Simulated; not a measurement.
Reactions of CH5FSSi, SMILES `FC[SiH2]S`.

Gas-phase electronic energies from the program, PBE0-D4/def2-TZVP geometries. CCSD(T)/CBS adds triple-zeta CCSD(T) − MP2 to the extrapolated MP2 energy (def2 sets, frozen cores). This one scheme is used for every species. def2 core potentials past Kr. For I outer-core shells are correlated without core-valence functions, which leaves a few kJ/mol of doubt a bond. One conformer a species, not always the lowest.

Problem. Order these by ΔE at CCSD(T)/CBS, lowest first. (Best estimate.)
A. `FC[SiH2]S` + NH₃ → `N[SiH2]CF` + H₂S
B. `FC[SiH2]S` + `BNC` → `BN(C)[SiH2]S` + `CF`
C. `FC[SiH2]S` + HI → `FC[SiH2]I` + H₂S
D. `FC[SiH2]S` → `FCS[SiH3]`

Solution. B (-0.59 eV), C (-0.29 eV), A (+0.13 eV), D (+0.29 eV).

Largest T1 diagnostic: 0.012, for `BN(C)[SiH2]S`.

Wall times of runs on species here: PBE0-D4/def2-TZVP vibrational analysis (8 runs), 2.9 s to 2.3 min each. They ran on 2 to 4 threads of various AMD EPYC and Arm Neoverse processors (where recorded). Some shared hosts; development build.
